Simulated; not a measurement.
Gas-phase electronic energies from the program, PBE0-D4/def2-TZVP geometries. CCSD(T)/CBS adds triple-zeta CCSD(T) − MP2 to the extrapolated MP2 energy (def2 sets, frozen cores). This one scheme is used for every species. For Se outer-core shells are correlated without core-valence functions, which leaves a few kJ/mol of doubt a bond. Scalar relativity is left out up to krypton. Each species was taken in one conformer, which may not be the lowest.

Consider the ligand exchange at the Si–S bond: `C[SiH2]SP` + `CC[SeH]` → `CC[Se][SiH2]C` + `PS`.

```
        species  CCSD(T)/CBS(def2) energy (Eh)
    `C[SiH2]SP`                    -1070.09506
      `CC[SeH]`                    -2480.41858
`CC[Se][SiH2]C`                    -2810.00010
           `PS`                     -740.51379
```

Question: Work out ΔE.

Answer: ΔE = (-2810.00010) + (-740.51379) − (-1070.09506) − (-2480.41858) = -0.00025 Eh = -0.7 kJ/mol.

Largest T1 diagnostic among the species: 0.012.

Wall-clock times of runs on species here: PBE0-D4/def2-TZVP vibrational analysis (3 runs), 20 s to 2.3 min each. They ran on 2 to 4 threads of Arm Neoverse V1 or Arm Neoverse V2 (where recorded). Some shared hosts; development build.
